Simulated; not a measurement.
Values are calculated unless marked as measured or tabulated.
The uranium ion U2+, 90 electrons, occupied as [Rn] 5f4 (the NIST ground configuration). Code: a radial shooting solver on a logarithmic mesh with Libxc functionals. Model: Dirac Kohn-Sham, LDA (Slater exchange, Perdew-Wang correlation), spin-unpolarised, spherical densities, finite nucleus; open shells are shared between the two j in proportion to 2j + 1; Fermi nuclear charge, rms radius 5.8571 fm.

Unscreened Slater integrals over Kohn-Sham orbitals (eV). Large and small components are both included.

| integral | value |
|---|---|
| F0(5f7/2,5f7/2) | 15.969 |
| F2(5f7/2,5f7/2) | 7.6455 |
| F4(5f7/2,5f7/2) | 4.8873 |
| F6(5f7/2,5f7/2) | 3.5502 |
| F0(5f7/2,5f5/2) | 16.228 |
| F2(5f7/2,5f5/2) | 7.7824 |
| F4(5f7/2,5f5/2) | 4.9795 |
| G2(5f7/2,5f5/2) | 7.7746 |
| G4(5f7/2,5f5/2) | 4.9757 |
| G6(5f7/2,5f5/2) | 3.6162 |
| F0(5f7/2,6p3/2) | 13.859 |
| F2(5f7/2,6p3/2) | 6.3905 |
| G2(5f7/2,6p3/2) | 4.7454 |
| G4(5f7/2,6p3/2) | 3.3956 |
| F0(5f7/2,6p1/2) | 15.102 |
| G4(5f7/2,6p1/2) | 4.1479 |
| F0(5f5/2,5f5/2) | 16.498 |
| F2(5f5/2,5f5/2) | 7.9320 |
| F4(5f5/2,5f5/2) | 5.0815 |
| F0(5f5/2,6p3/2) | 14.014 |
| F2(5f5/2,6p3/2) | 6.3873 |
| G2(5f5/2,6p3/2) | 4.6345 |
| G4(5f5/2,6p3/2) | 3.3338 |
| F0(5f5/2,6p1/2) | 15.303 |
| G2(5f5/2,6p1/2) | 5.8280 |
| F0(6p3/2,6p3/2) | 12.828 |
| F2(6p3/2,6p3/2) | 7.0064 |
| F0(6p3/2,6p1/2) | 13.630 |
| G2(6p3/2,6p1/2) | 7.0197 |
| F0(6p1/2,6p1/2) | 14.680 |

Run time: the calculation behind this took 0.19 s of wall time on one thread (processor not recorded).
